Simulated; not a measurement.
Reactions of CH₆SeSi, SMILES `C[Se][SiH3]`.

Isolated molecules relaxed with PBE0-D4/def2-TZVP; ΔE leaves out vibrations. CCSD(T)/CBS adds triple-zeta CCSD(T) − MP2 to the extrapolated MP2 energy (def2 sets, frozen cores). This one scheme is used for every species. DFT in def2-TZVPP. B3LYP here is the variant with VWN-RPA as its local correlation; programs differ in this. def2 core potentials past Kr. For Ga, Sb, Se outer-core shells are correlated without core-valence functions, which leaves a few kJ/mol of doubt a bond. Scalar relativity is left out up to krypton. One conformer a species, not always the lowest.

```csv
reaction,CCSD(T)/CBS(def2) (kJ/mol)
`C[Se][SiH3]` + `NC(=O)S` → `C[Se][SiH2]S` + `NC=O`,-94
`C[Se][SiH3]` + `C[SiH2][Se]C` → `C[SiH2][Se][Se]C` + `C[SiH3]`,?
`C[Se][SiH3]` + `CC[Se]C` → `C[Se][SiH2][Se]C` + ethane,?
`C[Se][SiH3]` + `C#CC(=C)[SiH3]` → `C#C[Se][SiH3]` + `C=C(C)[SiH3]`,20
`C[Se][SiH3]` + `CC(N)O` → `CNC(C)O` + `[SiH3][SeH]`,28
`C[Se][SiH3]` + `CCC(C)CO` → `C[SiH2][Se]C` + `CC(C)CO`,?
`C[Se][SiH3]` + `OC(O)O` → `C[Se]C(O)O` + silanol,-18
`C[Se][SiH3]` + `Clc1ccccc1` → `C[Se][SiH2]Cl` + benzene,-158
`C[Se][SiH3]` + `[Cl][GaH2]` → `[SiH3]Cl` + `C[Se][GaH2]`,-19
`C[Se][SiH3]` + `C[O][SbH][NH2]` → `CO[SiH2][Se]C` + `[NH2][SbH2]`,-68
```

**Question.** Fill in the missing values. (Best estimate.)

**Answer.** Computed: `C[Se][SiH3]` + `C[SiH2][Se]C` → `C[SiH2][Se][Se]C` + `C[SiH3]`: -9.2 kJ/mol; `C[Se][SiH3]` + `CC[Se]C` → `C[Se][SiH2][Se]C` + ethane: -107.2 kJ/mol; `C[Se][SiH3]` + `CCC(C)CO` → `C[SiH2][Se]C` + `CC(C)CO`: -47.7 kJ/mol.

Largest T1 diagnostic: 0.016, for `NC=O`.

Wall-clock times of runs on species here (4 to 18 atoms): PBE0-D4/def2-TZVPP single point (30 runs), 0.3 to 7 s each on 2 to 4 threads, plus one NVIDIA H100 GPU for 5 of the runs; PBE0-D4/def2-TZVP vibrational analysis (21 runs), 6 s to 4 min each on 2 to 4 threads, plus one NVIDIA H100 GPU for 2 of the runs. They ran on various AMD EPYC, Arm Neoverse and Intel Xeon processors (where recorded). Some hosts and some GPUs were shared with other jobs. The program was a development build.
